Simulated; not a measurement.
`FC[Se][SiH3]` + `O[SiH2][SiH2][SiH2]F` → `O[SiH2][Se][SiH3]` + `FC[SiH2][SiH2]F`  (redistribution)

Isolated molecules relaxed with PBE0-D4/def2-TZVP; ΔE leaves out vibrations. CCSD(T)/CBS is the MP2 limit (def2-TZVPP, def2-QZVPP) plus CCSD(T) − MP2 in def2-TZVPP, frozen cores. Functionals use def2-TZVPP. For Se outer-core shells are correlated without core-valence functions, which leaves a few kJ/mol of doubt a bond. Scalar relativity is left out up to krypton. One conformer a species, not always the lowest.

`FC[Se][SiH3]`:

```xyz
9

F    -1.028   -0.736    1.755
C    -0.607   -1.349    0.607
Se    1.198   -0.815    0.091
Si    0.654    1.277   -0.628
H    -1.303   -1.105   -0.196
H    -0.567   -2.427    0.772
H     1.824    1.761   -1.400
H    -0.548    1.188   -1.497
H     0.377    2.205    0.496
```

`O[SiH2][SiH2][SiH2]F`:

Cartesian coordinates in Å:
```
O -0.970 1.875 0.233
Si 0.660 1.596 0.148
Si 0.880 -0.702 0.532
Si -0.931 -1.720 -0.547
F -0.768 -3.320 -0.545
H -1.279 2.775 0.117
H 1.404 2.423 1.142
H 1.195 1.945 -1.200
H 0.856 -1.008 1.989
H 2.168 -1.184 -0.039
H -2.209 -1.398 0.135
H -1.004 -1.282 -1.966
```

`O[SiH2][Se][SiH3]`:

Z-matrix (Å, degrees):
```
Si
Se 1 2.280
O 1 1.640 2 112.7
H 1 1.488 2 106.8 3 -122.9
H 1 1.477 2 108.8 3 116.7
Si 2 2.278 1 93.9 3 100.1
H 3 0.959 1 117.7 2 -48.4
H 6 1.486 2 110.6 1 -51.1
H 6 1.483 2 111.3 1 70.0
H 6 1.483 2 106.5 1 -170.1
```

`FC[SiH2][SiH2]F`:

```xyz
11

F     0.096   -0.060    2.255
C    -0.910   -0.477    1.389
Si   -0.178   -0.830   -0.329
Si    0.989    1.047   -1.111
F    -0.013    2.305   -1.114
H    -1.667    0.312    1.338
H    -1.380   -1.368    1.816
H     0.752   -1.991   -0.256
H    -1.303   -1.170   -1.244
H     1.471    0.847   -2.503
H     2.144    1.385   -0.242
```

**Question.** Is it downhill or uphill in electronic energy at CCSD(T)/CBS, and by how much? (Best estimate.)

**Answer.** Computed: Downhill: ΔE = -23.1 kcal/mol.

**Question.** What do these levels give: r2SCAN-D4, PBE0-D4, ωB97M-V, PBE, PBE0, CCSD(T)/def2-TZVPP? (Estimate.)

**Answer.** The calculation gave: r2SCAN-D4 -21.9, PBE0-D4 -21.2, ωB97M-V -23.7, PBE -19.4, PBE0 -21.1, CCSD(T)/def2-TZVPP -21.8 kcal/mol.

Largest T1 diagnostic among the species: 0.013.

From PBE to PBE0 (25 % exact exchange), in def2-TZVPP and without D4, ΔE moves by −1.7 kcal/mol. In def2-TZVPP, CCSD(T) changes the Hartree–Fock value by +2.9 kcal/mol (the triples alone add +0.4 kcal/mol) and MP2 changes it by +0.9 kcal/mol.

Wall times of runs on species here (9 to 12 atoms): PBE0-D4/def2-TZVPP single point (4 runs), 2.3 to 5.5 s each; r2SCAN-D4/def2-TZVPP single point (4 runs), 3 to 8.5 s each; B97M-V/def2-TZVPP single point, 17 s; MP2/def2-QZVPP single point (4 runs), 15 to 35 s each; CCSD(T)/def2-TZVPP single point (4 runs), 82 s to 4.9 min each; PBE0-D4/def2-TZVP vibrational analysis, 3.8 min. They ran on 4 threads of various AMD EPYC, Arm Neoverse and Intel Xeon processors. The hosts were shared with other jobs. The program was a development build.
